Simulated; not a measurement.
Results of a calculation; reference values are marked as such.
Ionisation ladder of tin, from Sn XLV to Sn L. Each ion is in the ground configuration listed by NIST, and IE = E(next ion) - E(this ion), with E = 0 for the bare nucleus. Code: a radial shooting solver on a logarithmic mesh with Libxc functionals. Model: scalar-relativistic Kohn-Sham, exchange-only LDA, spin-polarised, spherical densities, point nucleus; open shells are filled with parallel spins first (spin-orbit coupling, left out, can overturn this in heavy ions).

| species | configuration | IE, Delta-SCF (eV) | -e(HOMO) (eV) | HOMO | <r> HOMO (bohr) | IE, NIST (eV) | kind | error (eV) |
|---|---|---|---|---|---|---|---|---|
| Sn XLV | [He] 2s2 2p2 | 7395.0 | 7288.7 | 2p up | 0.103 | 7531 | semi-emp. | -136.0 |
| Sn XLVI | [He] 2s2 2p1 | 7607.6 | 7503.7 | 2p up | 0.102 | 7790 | theory | -182.4 |
| Sn XLVII | [He] 2s2 | 8099.0 | 8021.3 | 2s | 0.118 | 8103 | semi-emp. | -4.0 |
| Sn XLVIII | [He] 2s1 | 8308.2 | 8229.3 | 2s up | 0.118 | 8307.0 | theory | +1.2 |
| Sn XLIX | [He] | 34274 | 33959 | 1s | 0.0289 | 34257.1 | theory | +17.2 |
| Sn L | 1s1 | 35166 | 34847 | 1s up | 0.0287 | 35192.5 | theory | -26.7 |

Reference values: NIST Atomic Spectra Database (exp. = measured, semi-emp. = semi-empirical, theory = theoretical value adopted there). The ionisation energy per charge of the ion left behind rises most, in proportion, at Sn XLIX ([He]), from 173.09 to 699.48 eV. Open shells are spherical and high-spin; term and fine-structure splittings are not resolved. Spin-orbit splitting is averaged out at the scalar-relativistic level. Nuclear size, the Breit interaction and QED, all absent here, shift the 1s and 2s values of heavy ions.

Time and hardware: 6 timed runs behind this needed 0.02 to 0.06 s of wall time each (median 0.04 s), on one thread (processor not recorded).
